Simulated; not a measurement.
CH₃O₃Re⁻, that is ReO3(CH3) with one electron more, relaxed as a doublet with UKS PBE0-D4/def2-SVPD, starting from the PBE0-D4/def2-SVP geometry of the neutral singlet. Force threshold 0.02 eV/Å.

In the def2 sets Re takes a core potential; there is no spin–orbit coupling. The highest occupied level of the relaxed charge -1 doublet lies above zero (up to 0.01 eV). By energy differences its removal costs 1.34 eV (each at its own geometry, to the charge 0 singlet, at PBE0-D4/def2-TZVPD). No other spin state of charge -1 was run.

Start:

```xyz
8

Re    0.7358    0.2024    0.6398
O     1.6973    1.3807   -0.1136
O    -0.0164    0.7725    2.0503
O     1.5599   -1.2615    0.8809
C    -0.7942   -0.2184   -0.6906
H    -1.3649    0.7020   -0.8876
H    -1.4554   -0.9801   -0.2499
H    -0.3622   -0.5976   -1.6292
```

```
        step  energy (eV)  largest force component (eV/Å)  SCF passes
           1   -9347.8515                           3.988         195
           2   -9348.2794                           0.176          56
           3   -9348.2950                           0.266          53
           4   -9348.2971                           0.040          50
           5   -9348.2973                           0.024          50
           6   -9348.2974                           0.017          54
           7   -9348.2974                           0.042          54
8 (rejected)   -9348.2880                           0.882          61
           9   -9348.2983                           0.125          54
          10   -9348.3044                           0.346          61
          11   -9348.3079                           0.518          56
          12   -9348.3144                           0.229          58
          13   -9348.3194                           0.170          50
          14   -9348.3221                           0.100          51
          15   -9348.3241                           0.374          53
          16   -9348.3263                           0.063          52
          17   -9348.3264                           0.012          52
```

Force components are those of the run's own axes.

End:

Cartesian coordinates in Å:
```
Re 0.725 0.125 0.760
O 1.501 1.366 -0.254
O -0.043 0.825 2.155
O 1.711 -1.307 0.839
C -0.785 -0.218 -0.664
H -1.243 0.746 -0.938
H -1.567 -0.918 -0.330
H -0.301 -0.619 -1.568
```

By distances, no bond broke or formed. The bond that changes most is Re1–O2, from 1.70 to 1.78 Å (atoms count from 1).

The force fell under the threshold at step 6, but the optimiser went on and released 0.029 eV more. No frequencies were taken in this run, so the end may be a saddle point.

Hardware: 4 threads of Arm Neoverse V1 on a shared host. Wall time 1.7 min, peak host memory 0.67 GiB.
